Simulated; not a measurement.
Values are calculated unless marked as measured or tabulated.
Species: neutral ytterbium. Configuration: [Xe] 4f14 6s2. Code: a radial shooting solver on a logarithmic mesh with Libxc functionals. Model: Dirac Kohn-Sham, PBE, spin-unpolarised, spherical densities, point nucleus.

Unscreened Slater integrals over Kohn-Sham orbitals (eV). Large and small components are both included. Empty in this configuration: 6p1/2.

integral           value
F0(4f7/2,4f7/2)   32.533
F2(4f7/2,4f7/2)   14.936
F4(4f7/2,4f7/2)   9.2795
F6(4f7/2,4f7/2)   6.6516
F0(4f7/2,4f5/2)   32.955
F2(4f7/2,4f5/2)   15.164
F4(4f7/2,4f5/2)   9.4273
G2(4f7/2,4f5/2)   15.120
G4(4f7/2,4f5/2)   9.4010
G6(4f7/2,4f5/2)   6.7406
F0(4f7/2,6s1/2)   8.2253
G3(4f7/2,6s1/2)  0.26635
F0(4f7/2,5p3/2)   19.853
F2(4f7/2,5p3/2)   6.5312
G2(4f7/2,5p3/2)   3.5098
G4(4f7/2,5p3/2)   2.6462
F0(4f7/2,6p1/2)   5.9629
G4(4f7/2,6p1/2)  0.11087
F0(4f5/2,4f5/2)   33.389
F2(4f5/2,4f5/2)   15.403
F4(4f5/2,4f5/2)   9.5818
F0(4f5/2,6s1/2)   8.2383
G3(4f5/2,6s1/2)  0.24853
F0(4f5/2,5p3/2)   19.972
F2(4f5/2,5p3/2)   6.4701
G2(4f5/2,5p3/2)   3.3908
G4(4f5/2,5p3/2)   2.5726
F0(4f5/2,6p1/2)   5.9685
G2(4f5/2,6p1/2)  0.12024
F0(6s1/2,6s1/2)   6.2653
F0(6s1/2,5p3/2)   7.9165
G1(6s1/2,5p3/2)  0.59224
F0(6s1/2,6p1/2)   5.1261
G1(6s1/2,6p1/2)   3.0486
F0(5p3/2,5p3/2)   16.500
F2(5p3/2,5p3/2)   8.8043
F0(5p3/2,6p1/2)   5.8239
G2(5p3/2,6p1/2)  0.20792
F0(6p1/2,6p1/2)   4.4728

Time and hardware: the run behind this needed 0.3 s of wall time on one thread of Arm Neoverse V2. The host was shared, so the time is rough.
